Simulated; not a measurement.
## Which is lower?

The two ends of one reaction step of CH8OSSi, closed shell (PBE0-D4/def2-TZVP).

A:

```
atom    x (Å)    y (Å)    z (Å)
 Si1  -0.0639   0.5330  -0.0164
  H2   0.8800  -0.3610  -0.7449
  O3  -1.5857   0.3441  -0.6199
  C4  -2.2500  -0.8947  -0.5916
  H5   0.2718   1.9573  -0.2274
  H6  -0.0426   0.1712   1.4279
  H7   3.6713   1.1047  -0.0084
  S8   3.1083   1.0729   1.2089
  H9  -3.2359  -0.7685  -1.0427
 H10  -2.3838  -1.2580   0.4349
 H11  -1.7051  -1.6583  -1.1606
 H12   3.3358  -0.2427   1.3403
```

B:

```
atom    x (Å)    y (Å)    z (Å)
 Si1   0.0525   0.7376   1.2237
  H2   1.9241  -1.0865  -2.3499
  O3  -0.2810   0.2612  -0.3093
  C4  -1.4782  -0.3921  -0.6696
  H5  -0.6881   1.9687   1.6001
  H6  -0.3018  -0.3738   2.1468
  H7   1.5194  -0.6712  -1.8778
  S8   2.1000   1.2627   1.3754
  H9  -2.3123   0.3152  -0.7253
 H10  -1.7375  -1.1852   0.0417
 H11  -1.3372  -0.8418  -1.6537
 H12   2.5403   0.0053   1.1979
```

Computed with an electronic-structure code (basis: def2-TZVPP); correlated methods freeze the cores. B3LYP uses VWN-RPA correlation.

Task: Which structure is lower at CCSD(T), and by how much? (To be estimated.)

Result: By the calculation: B, by 36.7 kJ/mol (electronic energy, against the other). By their contacts, A is a complex of CH₆OSi ([CH3][O][SiH3]) + H₂S and B is a complex of CH₆OSSi ([CH3][O][SiH2][SH]) + H₂.

All methods give the same order:

```
      method  E(B) − E(A) (kJ/mol)
       SPW92                 -37.2
      PBE-D4                 -43.8
     BLYP-D4                 -40.4
   r2SCAN-D4                 -44.9
      B97M-V                 -39.5
     PBE0-D4                 -41.3
    B3LYP-D4                 -38.0
  r2SCAN0-D4                 -42.3
    BHLYP-D4                 -34.7
CAM-B3LYP-D4                 -34.0
     wB97X-V                 -37.3
     wB97M-V                 -38.2
      B2PLYP                 -37.7
    PBE-QIDH                 -41.2
  RPA on PBE                 -31.8
          HF                 -25.3
         MP2                 -44.8
        CCSD                 -32.9
     CCSD(T)                 -36.7
```

T1 diagnostic: at most 0.011.

Labels in which every atom is bracketed show which atoms are joined, not bond orders.

For scale, one of the runs: CCSD(T)/def2-TZVPP, 258 basis functions (an equivalent command: `dft run in.yaml --threads 4`). Hardware: 4 CPU threads, shared host. Wall time 55 s; peak host memory 5.7 GiB.
